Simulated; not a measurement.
Values are calculated unless marked as measured or tabulated.
Species: Lu V. Configuration: [Xe] 4f11 5f2 (not the ground configuration).

Level of theory: scalar-relativistic Kohn-Sham, PBE, spin-unpolarised, spherical densities, finite nucleus; Fermi nuclear charge, rms radius 5.37 fm (a radial shooting solver on a logarithmic mesh with Libxc functionals).

Energy parts (Ry):
part                       energy
total                 -29108.7228
kinetic                31800.1115
electron-nucleus      -71346.1859
Hartree                11030.9306
exchange-correlation    -593.5790

Orbitals (lengths in bohr, moments of r in powers of bohr; <r^-3> diverges for s and p1/2; r(90%) holds 90 % of the orbital's charge):
| orbital | occ. | eigenvalue (Ry) | r(90%) | <r^4> | <r^-3> |
|---|---|---|---|---|---|
| 1s | 2 | -4652.838 | 0.0351 | 7.073e-07 | - |
| 2s | 2 | -797.0734 | 0.127 | 0.0001082 | - |
| 2p | 6 | -702.0451 | 0.119 | 0.00008349 | 16850 |
| 3s | 2 | -185.4690 | 0.312 | 0.004025 | - |
| 3p | 6 | -156.9422 | 0.318 | 0.004286 | 3696 |
| 3d | 10 | -122.6504 | 0.299 | 0.003335 | 483.1 |
| 4s | 2 | -41.71025 | 0.683 | 0.09478 | - |
| 4p | 6 | -32.29600 | 0.733 | 0.1248 | 854.8 |
| 4d | 10 | -20.00134 | 0.809 | 0.1834 | 95.53 |
| 4f | 11 | -6.37130 | 1.04 | 0.5401 | 16.07 |
| 5s | 2 | -9.22224 | 1.57 | 2.628 | - |
| 5p | 6 | -6.75388 | 1.80 | 4.496 | 140.0 |
| 5f | 2 | -1.55946 | 4.44 | 160.8 | 0.6677 |

The highest occupied level is 5f at -21.218 eV. The density falls to 0.001 e/bohr^3 at r = 4.45 bohr.

Timing: the calculation behind this took 0.19 s of wall time on one thread (processor not recorded).
